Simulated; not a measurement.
Values are calculated unless marked as measured or tabulated.
Tc+, 42 electrons, occupied as [Kr] 4d5 5s1.

Code: a radial shooting solver on a logarithmic mesh with Libxc functionals. Model: Dirac Kohn-Sham, XLYP, spin-unpolarised, spherical densities, finite nucleus; open shells are shared between the two j in proportion to 2j + 1; Fermi nuclear charge, rms radius 4.4112 fm.

Energy parts (hartree):
total: -4286.90574
kinetic: 4453.16529
electron-nucleus: -10346.38748
Hartree: 1735.59757
exchange-correlation: -129.28111

Orbitals (lengths in bohr, moments of r in powers of bohr; <r^-3> diverges for s and p1/2; r(max) is where P^2 peaks):
| orbital | occ. | eigenvalue (hartree) | <1/r> | <r^2> | r(max) | <r^-3> |
|---|---|---|---|---|---|---|
| 1s1/2 | 2 | -767.0037 | 44.71 | 0.001586 | 0.02228 | - |
| 2s1/2 | 2 | -109.6423 | 10.20 | 0.02631 | 0.1263 | - |
| 2p1/2 | 2 | -101.1365 | 10.18 | 0.01982 | 0.09812 | - |
| 2p3/2 | 4 | -96.78737 | 9.669 | 0.02118 | 0.1020 | 2595 |
| 3s1/2 | 2 | -19.31691 | 3.507 | 0.1977 | 0.3725 | - |
| 3p1/2 | 2 | -16.04833 | 3.408 | 0.1950 | 0.3594 | - |
| 3p3/2 | 4 | -15.32119 | 3.284 | 0.2050 | 0.3688 | 439.9 |
| 3d3/2 | 4 | -9.53571 | 3.102 | 0.1893 | 0.3097 | 64.98 |
| 3d5/2 | 6 | -9.39593 | 3.070 | 0.1925 | 0.3124 | 61.80 |
| 4s1/2 | 2 | -2.96978 | 1.299 | 1.266 | 0.9486 | - |
| 4p1/2 | 2 | -2.01410 | 1.178 | 1.519 | 1.005 | - |
| 4p3/2 | 4 | -1.90507 | 1.141 | 1.601 | 1.030 | 66.02 |
| 4d3/2 | 2 | -0.52036 | 0.8083 | 3.366 | 1.261 | 5.208 |
| 4d5/2 | 3 | -0.50950 | 0.7987 | 3.446 | 1.273 | 4.902 |
| 5s1/2 | 1 | -0.42091 | 0.4212 | 10.52 | 2.620 | - |
| 5p1/2 | 0 | -0.26157 | 0.3326 | 16.53 | 3.217 | - |
| 5p3/2 | 0 | -0.25337 | 0.3238 | 17.34 | 3.305 | 4.974 |

The highest occupied level is 5s1/2 at -11.454 eV. Summed over all electrons, <r^2> = 43.26 bohr^2, which gives a Langevin (diamagnetic) susceptibility term of -34.3 x 10^-6 cm^3/mol. For comparison, the ionisation energy in NIST's Atomic Spectra Database is 15.260 eV (semi-empirical). In exact Kohn-Sham theory the highest level is minus the ionisation energy, but local and semilocal functionals leave it too shallow, through self-interaction and a potential that decays too fast; potentials with the right tail come closer.

Beside tabulated values, note that spin-unpolarised runs miss the spin-polarisation part of the exchange energy of open shells.

Time and hardware: the calculation behind this took 0.15 s of wall time on one thread (processor not recorded).
